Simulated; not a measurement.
A set of 12 reactions (redistribution), with CCSD(T)/CBS values in kJ/mol:

```
                                                                                                                         reaction      ΔE
                                                      `CS[SiH](O)F` + `O[SiH2]C[SiH](O)F` → `O[Si@H](F)C[Si@H](O)F` + `CS[SiH2]O`    -7.4
                                              `F[CH2][AlH][GeH3]` + `B[CH2][GaH][CH3]` → `B[CH2][AlH][GeH3]` + `[CH3][GaH][CH2]F`    -6.6
                                                         `O[Si@@H](F)N[Si@@H](O)F` + `[GeH3][NH][GeH3]` → 2 `O[SiH](F)[NH][GeH3]`    -2.5
`C[O][Sn]([F])([F])[O]C` + `C[C](C)(C)[Ge]([F])([F])[C](C)(C)C` → `C[O][Sn]([F])([O]C)[C](C)(C)C` + `C[C](C)(C)[Ge]([F])([F])[F]`   -32.6
                                            `C=C[SiH2]O[SiH](F)F` + `[SiH3][O][GeH3]` → `F[SiH](F)[O][GeH3]` + `C=C[SiH2]O[SiH3]`    -3.7
                                                          `C[O][InH][Br]` + `CO[Si](N)(F)Cl` → `C[O][InH][O]C` + `N[Si](F)(Cl)Br`   143.3
                                          `[CH3][W]([F])(=[S])=[S]` + `C[Se]B(Cl)Cl` → `[CH3][W](=[S])(=[S])[Cl]` + `C[Se]B(F)Cl`   -58.1
                                      `C=C[SiH2]O[SiH2]F` + `Cl[SiH2]S[SiH](Cl)Cl` → `F[SiH2]O[SiH2]Cl` + `C=C[SiH](Cl)S[SiH2]Cl`   -22.4
                                           `F[Si](Cl)(Br)Br` + `C[CH2][In]([OH])[Cl]` → `O[Si](F)(Br)Br` + `C[CH2][In]([Cl])[Cl]`  -108.1
                        `C[SiH](C)[SnH3]` + `CC(C)(C)[N]([GeH3])[Si](C)(C)C` → `C[SiH](C)N(C(C)(C)C)[Si](C)(C)C` + `[GeH3][SnH3]`   -60.1
                                                           `C=[CH][AlH][F]` + `OB([SiH3])OCF` → `C=[CH][Al]([F])[SiH3]` + `OBOCF`   -38.2
                                  `C[SiH]([GeH3])C#N` + `[CH3][Ge]([OH])([F])[Cl]` → `[OH][Ge]([F])([Cl])[GeH3]` + `C[SiH](C)C#N`   -14.2
```

Isolated molecules relaxed with PBE0-D4/def2-TZVP; ΔE leaves out vibrations. CCSD(T)/CBS adds triple-zeta CCSD(T) − MP2 to the extrapolated MP2 energy (def2 sets, frozen cores). This one scheme is used for every species. Functionals use def2-TZVPP. B3LYP here is the variant with VWN-RPA as its local correlation; programs differ in this. Elements past krypton have def2 core potentials. For Br, Ga, Ge, In, Se, Sn, W outer-core shells are correlated without core-valence functions, which leaves a few kJ/mol of doubt a bond. Scalar relativity is left out up to krypton. One conformer a species, not always the lowest.

Question: Give the mean, mean absolute and largest difference (level minus CCSD(T)/CBS, kJ/mol) for: PBE-D4, B3LYP-D4, ωB97M-V, B2PLYP, PBE, r2SCAN, PBE0, B3LYP, HF/def2-TZVPP, CCSD/def2-TZVPP, MP2/def2-QZVPP, SCS-MP2/def2-QZVPP, HF/CBS(def2), CCSD/CBS(def2). (Estimate.)

Answer: the program gave:
| level | mean | mean absolute | largest |
| --- | --- | --- | --- |
| PBE-D4 | 0.1 | 4.0 | 12.4 |
| B3LYP-D4 | -1.1 | 3.0 | -7.9 |
| ωB97M-V | -0.8 | 3.4 | -10.0 |
| B2PLYP | -1.1 | 2.3 | -7.1 |
| PBE | 0.3 | 4.7 | 13.0 |
| r2SCAN | -0.3 | 2.6 | 7.8 |
| PBE0 | -0.7 | 2.9 | -6.9 |
| B3LYP | -0.9 | 3.5 | -8.5 |
| HF/def2-TZVPP | -1.8 | 8.7 | -34.7 |
| CCSD/def2-TZVPP | -0.9 | 2.7 | -9.3 |
| MP2/def2-QZVPP | -2.0 | 2.5 | -15.9 |
| SCS-MP2/def2-QZVPP | -1.3 | 2.2 | -11.0 |
| HF/CBS(def2) | -2.0 | 8.6 | -34.1 |
| CCSD/CBS(def2) | -0.2 | 1.2 | 4.8 |

The largest T1 diagnostic in the set is 0.022, for `[CH3][W]([F])(=[S])=[S]` (customary mark 0.02).

CCSD(T)/CBS is a level of theory with its own doubt, and the functionals carry their triple-zeta basis error, so these figures describe this set and don't rank the functionals.

Wall times of runs on species here (5 to 37 atoms): PBE-D4/def2-TZVPP single point (47 runs), 1.4 to 13 s each on 2 to 11 threads, plus one NVIDIA H100 GPU for 14 of the runs; B3LYP-D4/def2-TZVPP single point (47 runs), 1.8 to 21 s each on 2 to 11 threads, plus one NVIDIA H100 GPU for 14 of the runs; wB97M-V/def2-TZVPP single point (47 runs), 2.8 to 33 s each on 2 to 11 threads, plus one NVIDIA H100 GPU for 14 of the runs; MP2/def2-QZVPP single point (46 runs), 3.3 to 36 s each on 2 to 11 threads, plus one NVIDIA H100 GPU for 17 of the runs; CCSD(T)/def2-TZVPP single point (47 runs), 3.4 s to 12 min each on 2 to 11 threads, plus one NVIDIA H100 GPU for 18 of the runs; CCSD(T)/def2-QZVPP single point, 3.9 min on one NVIDIA H100 GPU, with 3 threads. They ran on various AMD EPYC, Arm Neoverse and Intel Xeon processors (where recorded). Some hosts and some GPUs were shared, so the times are rough. The program was a development build.
